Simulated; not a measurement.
Db IV, configuration [Rn] 5f14 6d2. All-electron calculation, scalar-relativistic Kohn-Sham, SCAN, spin-polarised, spherical densities, finite nucleus; open shells are filled with parallel spins first (spin-orbit coupling, left out, can overturn this in heavy ions); meta-GGA in the generalised Kohn-Sham scheme; Fermi nuclear charge, rms radius 5.96 fm (estimated from 0.836 A^(1/3) + 0.57 fm). Program: a radial shooting solver on a logarithmic mesh with Libxc functionals.

Local quantities along the radius. ELF = 1/(1 + alpha^2) is the electron localisation function; alpha = (tau - tau_W)/tau_unif compares the Pauli kinetic energy density with that of the uniform gas (summed over spins). tau is taken from the large components.

r (bohr)	ELF	alpha
0.001383	0.999	0.02432
0.001597	0.999	0.02767
0.001859	0.999	0.03215
0.002165	0.999	0.03797
0.00252	0.998	0.04566
0.002934	0.997	0.05607
0.003415	0.995	0.07047
0.003976	0.992	0.09090
0.004629	0.986	0.1206
0.005388	0.973	0.1650
0.006273	0.949	0.2327
0.007303	0.898	0.3371
0.008502	0.802	0.4966
0.009897	0.654	0.7274
0.01152	0.489	1.022
0.01341	0.373	1.298
0.01562	0.335	1.410
0.01803	0.374	1.295
0.02099	0.483	1.036
0.02444	0.618	0.7867
0.02845	0.716	0.6294
0.03312	0.752	0.5748
0.03856	0.716	0.6291
0.04489	0.598	0.8202
0.05226	0.434	1.142
0.06084	0.349	1.365
0.07083	0.404	1.214
0.08245	0.559	0.8877
0.09599	0.681	0.6851
0.1117	0.686	0.6771
0.1301	0.550	0.9041
0.1514	0.365	1.318
0.1763	0.350	1.364
0.2036	0.513	0.9741
0.237	0.680	0.6866
0.276	0.702	0.6513
0.3213	0.566	0.8753
0.374	0.342	1.387
0.4354	0.310	1.492
0.5069	0.504	0.9919
0.5901	0.645	0.7420
0.6869	0.620	0.7827
0.7997	0.522	0.9566
0.931	0.459	1.086
1.084	0.469	1.064
1.262	0.514	0.9724
1.469	0.527	0.9478
1.71	0.472	1.058
1.991	0.363	1.325
2.299	0.234	1.808
2.676	0.127	2.627
3.116	0.061	3.922
3.627	0.024	6.341
4.223	0.007	11.88
4.916	0.001	27.11
5.723	0.000	77.93
6.662	0.000	291.0

On this mesh the ELF has minima near r = 0.016, 0.061, 0.18, 0.44, 0.93 bohr, which separate the shells, and maxima near 0.033 (0.75), 0.11 (0.69), 0.28 (0.70), 0.59 (0.64), 1.5 (0.53).

Cost: the calculation behind this took 0.34 s of wall time on one thread (processor not recorded).
